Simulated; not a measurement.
Final energies of IrH4 in kcal/mol relative to the state "doublet", each level at its own relaxed geometry (unnamed code in def2-TZVP with def2 ECPs; no orbitals frozen; the program runs unrestricted). These are local relaxations, not a global search.

The multiplicity alone is fixed; the levels may sit in different spatial states of the open shells.

CCSD(T) started from a stationary point reached with PBE0/def2-TZVP with def2 ECPs, and so inherits that basin.

The structure taken as zero, at CCSD(T)/def2-TZVP with def2 ECPs:

```xyz
5

Ir     0.0039     0.0063     0.6371
H      1.1332    -0.0008    -0.3955
H     -0.0034     1.5029     0.0552
H     -1.1382    -0.0068    -0.3814
H      0.0046    -1.5015     0.0846
```
Charge 0, spin multiplicity 2.

```csv
state,ends at CCSD(T) as,PBE,r2SCAN,B3LYP (VWN5),PBE0,CCSD(T)
sextet,"bonds of the start, tetrahedral (Td)",111.9,101.5,104.9,105.2,…
quartet,"bonds of the start, four-coordinate with largest angles of 141° and 138° (Cs)",41.1,36.9,38.7,38.4,…
doublet,"bonds of the start, four-coordinate with largest angles of 139° and 96° (C2v)",0.0,0.0,0.0,0.0,0.0
```

Question: Estimate the withheld CCSD(T) energies.

Answer: 
- sextet, CCSD(T): 100.9
- quartet, CCSD(T): 38.6

Frozen orbitals beyond the core potentials: 0. Spin–orbit coupling is left out, which matters for heavy atoms.
